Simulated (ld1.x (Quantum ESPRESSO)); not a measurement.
**Building the PAW potential for phosphorus (LDA (PZ), non-relativistic).**

ld1.x (Quantum ESPRESSO) 7.5 was run on this input:

```
&input
   title='P', zed=15., rel=0, dft='PZ', iswitch=3,
   config='[Ne] 3s2 3p0 3d-2',
   nld=3, rlderiv=1.90, eminld=-5.0, emaxld=5.0, deld=0.02
 /
 &inputp
   pseudotype=3, lpaw=.true., tm=.true., lloc=2,
   nlcc=.true., new_core_ps=.true., rcore=1.15,
   which_augfun='PSQ', rmatch_augfun_nc=.true.,
   file_pseudopw='P.UPF', file_wfcaegen='ae.wfc', file_wfcncgen='nc.wfc', file_beta='beta', file_chi='chi', file_wfcusgen='us.wfc'
 /
5
3S  1  0   2.00   0.00  1.40  1.55  0.0
3S  1  0   0.00  -1.00  1.40  1.55  0.0
3P  2  1   0.00   0.00  1.05  1.25  0.0
3P  2  1   0.00  -2.20  1.05  1.25  0.0
3D  3  2  -2.00  -0.05  1.75  1.75  0.0
 &test
   configts(1)='3s2 3p0'
 /
```

Command:

```bash
ld1.x < P.in > P.out
```

Output (shortened: banner, matrices, multipoles, cross overlaps and the repeated all-electron block are left out):

```
Program LD1 v.7.5
     --------------------------- All-electron run ----------------------------

     P

     atomic number is 15.00
     dft =PZ   lsd =0 sic =0 latt =0  beta=0.20 tr2=1.0E-14
     Exchange-correlation= PZ
                           (   1   1   0   0   0   0   0)
     mesh =1147 r(mesh) = 101.18493 a.u. xmin = -7.00 dx = 0.01250
     1 Ry =  13.60569312 eV

     n l     nl                  e(Ry)          e(Ha)          e(eV)
     1 0     1S 1( 2.00)      -155.0543       -77.5271     -2109.6210
     2 0     2S 1( 2.00)       -15.4795        -7.7397      -210.6091
     2 1     2P 1( 6.00)       -11.9846        -5.9923      -163.0592
     3 0     3S 1( 2.00)        -3.3542        -1.6771       -45.6368
     3 1     3P 1( 0.00)        -2.6134        -1.3067       -35.5566

     final scf error:  3.0E-15 reached in  16 iterations

     Etot =    -675.543139 Ry,    -337.771570 Ha,   -9191.232644 eV

     Ekin =     674.168162 Ry,     337.084081 Ha,    9172.525127 eV
     Encl =   -1577.375685 Ry,    -788.687843 Ha,  -21461.289516 eV
     Eh   =     269.269446 Ry,     134.634723 Ha,    3663.597450 eV
     Exc  =     -41.605062 Ry,     -20.802531 Ha,    -566.065705 eV

     normalization and overlap integrals

     s(1S/1S) =  1.000000  <r> =   0.1043  <r2> =    0.0146  r(max) =   0.0684
     s(2S/2S) =  1.000000  <r> =   0.5224  <r2> =    0.3252  r(max) =   0.4187
     s(2P/2P) =  1.000000  <r> =   0.4842  <r2> =    0.2940  r(max) =   0.3515
     s(3S/3S) =  1.000000  <r> =   1.6712  <r2> =    3.1899  r(max) =   1.4799
     s(3P/3P) =  1.000000  <r> =   1.8325  <r2> =    3.8765  r(max) =   1.5951

     ------------------------ End of All-electron run ------------------------

     --------------------- Generating PAW atomic setup --------------------

      Generating local pot.: lloc=2, matching radius rcloc =   1.7500

      Computing core charge for nlcc:

       r > 1.15 : true rho core
      Core charge pseudized with two Bessel functions
      Integrated core pseudo-charge :   2.94
      Wfc-us  3S rcutus= 1.556  Estimated cut-off energy=    18.74 Ry
      Wfc-us  3S rcutus= 1.556  Estimated cut-off energy=    23.43 Ry
      Wfc-us  3P rcutus= 1.242  Estimated cut-off energy=    45.84 Ry
      Wfc-us  3P rcutus= 1.242  Estimated cut-off energy=    46.34 Ry

     Required augmentation: PSQ   radius:    1.550000

     Q pseudized with Bessel functions
     Expected ecutrho=     246.3566 due to l1=  1   l2=  1

     Estimated PAW energy =  -48.433319 Ryd

     ------------------- End of pseudopotential generation -------------------

     Computing logarithmic derivative in   1.88838
     Computing logarithmic derivative in   1.88838
     Computing the partial wave expansion
     R is outside the sphere for l=    0 j= 0.00
     R is outside the sphere for l=    0 j= 0.00
     R is outside the sphere for l=    1 j= 0.00
     R is outside the sphere for l=    1 j= 0.00
       no projector for channel:   2

     ---------------------- Testing the pseudopotential ----------------------

     P

     atomic number is 15.00   valence charge is  5.00
     dft = SLA  PZ   NOGX NOGC   lsd =0 sic =0 latt =0  beta=0.20 tr2=1.0E-14
     mesh =1147 r(mesh) = 101.18493 xmin = -7.00 dx = 0.01250

     n l     nl             e AE (Ry)        e PS (Ry)    De AE-PS (Ry)
     1 0     3S   1( 2.00)       -3.35424       -3.35424        0.00000
     2 1     3P   1( 0.00)       -2.61336       -2.61336        0.00000

     eps = 1.6E-27  iter =  1

     Etot =    -675.543139 Ry,    -337.771570 Ha,   -9191.232644 eV
     Etotps =   -48.433319 Ry,     -24.216660 Ha,    -658.968880 eV

     Ekin =      11.574686 Ry,       5.787343 Ha,     157.481623 eV
     Encl =     -20.556138 Ry,     -10.278069 Ha,    -279.680504 eV
     Ehrt =       2.153195 Ry,       1.076597 Ha,      29.295705 eV
     Ecxc =     -41.605062 Ry,     -20.802531 Ha,    -566.065705 eV
     (Ecc =      -4.364860 Ry,      -2.182430 Ha,     -59.386950 eV)

     ---------------------- End of pseudopotential test ----------------------
```

Note: ghost state, extra bound levels that the all-electron valence spectrum of the same l lacks: p at -62.4 eV. A true bound ghost makes a file unfit for plane-wave use.

Generation and configuration tests took about 1.4 s on one core of a shared server CPU.
